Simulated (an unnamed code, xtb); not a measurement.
## C4H11AlSi: which of two structures lies lower

We compare X, `C=[CH][Al]([CH3])[CH2][SiH3]`, a singlet, with Y, a singlet given by its coordinates. Both are isolated molecules in the gas phase, relaxed with B3LYP/def2-SVP; the shapes shown needn't be the lowest conformers.

X (Å):

```xyz
17

C     1.8926    0.8483   -3.3760
C     0.6265    0.4626   -3.1290
C    -1.9921   -0.2566   -1.0624
C     0.9986    0.7648    0.2194
Al   -0.1372    0.3312   -1.3311
Si    0.9382    2.5341    0.8587
H     2.3077    0.9240   -4.3903
H     2.5903    1.1144   -2.5711
H     0.0199    0.2216   -4.0161
H    -2.4959    0.3028   -0.2552
H    -2.0175   -1.3212   -0.7624
H    -2.6085   -0.1678   -1.9725
H     2.0543    0.5326   -0.0133
H     0.7003    0.1068    1.0574
H     1.4091    3.4932   -0.1885
H     1.7881    2.7381    2.0728
H    -0.4622    2.9193    1.2211
```

Y (Å):

```xyz
17

C    -1.2893   -1.1888    0.5873
C    -0.2940   -1.9632    1.1120
C     0.5534   -2.8981    0.3624
C     0.4817   -0.9272   -2.4066
Al    1.0742   -1.1581   -0.5408
Si    2.6367    0.3707    0.5875
H    -1.7278   -1.3960   -0.3944
H    -1.7659   -0.4092    1.1856
H     0.0469   -1.7039    2.1237
H     1.2485   -3.4857    0.9700
H     0.0322   -3.5082   -0.3892
H     0.1478    0.1032   -2.6136
H    -0.3320   -1.6141   -2.6920
H     1.3302   -1.1295   -3.0851
H     2.2814    1.8157    0.4051
H     4.0375    0.2168    0.0732
H     2.7003    0.1270    2.0661
```

Close contacts (Å): C1–C2 1.37, C2–C3 1.47, C2–Al5 2.29, C3–Al5 2.03, C4–Al5 1.97, Al5–Si6 2.46, C1–H7 1.09, C1–H8 1.09, C2–H9 1.10, C3–H10 1.09, C3–H11 1.10, C4–H12 1.10, C4–H13 1.10, C4–H14 1.11, Si6–H15 1.50, Si6–H16 1.50, Si6–H17 1.50.

Task: Estimate E(Y) − E(X) at the level CCSD(T)/def2-SVP + ΔMP2/def2-TZVPP.

Result: Calculated at CCSD(T)/def2-SVP + ΔMP2/def2-TZVPP: E(Y) − E(X) = +31.0 kJ/mol, so structure X lies lower.

Level by level:

| level | geometry | E(Y) − E(X) (kJ/mol) | departure from the last row (kJ/mol) | job, with rough time for the two |
| --- | --- | --- | --- | --- |
| B3LYP/def2-SVP | B3LYP/def2-SVP | +25.2 | −5.8 | optimisation, 12 min |
| HF/def2-SVP | B3LYP/def2-SVP | +53.5 | +22.5 | part of the CCSD(T) run |
| MP2/def2-SVP | B3LYP/def2-SVP | +27.2 | −3.7 | part of the CCSD(T) run |
| CCSD(T)/def2-SVP | B3LYP/def2-SVP | +25.9 | −5.1 | single point |
| CCSD(T)/def2-SVP + ΔMP2/def2-TZVPP | B3LYP/def2-SVP | +31.0 |  | single point, 3.5 min |

None of the levels shown reverses the order. The largest departure from CCSD(T)/def2-SVP + ΔMP2/def2-TZVPP is that of HF/def2-SVP, 22.5 kJ/mol. No reliable frequencies are at hand for Y, so it isn't confirmed as a minimum. Levels run at GFN2-xTB geometries aren't shown. The last row adds to CCSD(T) the change of the MP2 difference between the two basis sets, here +5.1 kJ/mol.

The correlated steps freeze 14 core orbitals. Run with the unnamed code, xtb 6.7.1; the last row on 2 threads of Intel(R) Xeon(R) Processor @ 2.50GHz (Skylake/Cascade Lake) on a shared host.

Wall-clock times with 17 atoms in the input: unnamed code (10 runs), 0.91 s to 8.4 min each. They ran on 2 threads of Intel Xeon at 2.5 GHz (Skylake/Cascade Lake). Each time covers all that its run computed. The machines were shared, and the unnamed code was a development build.
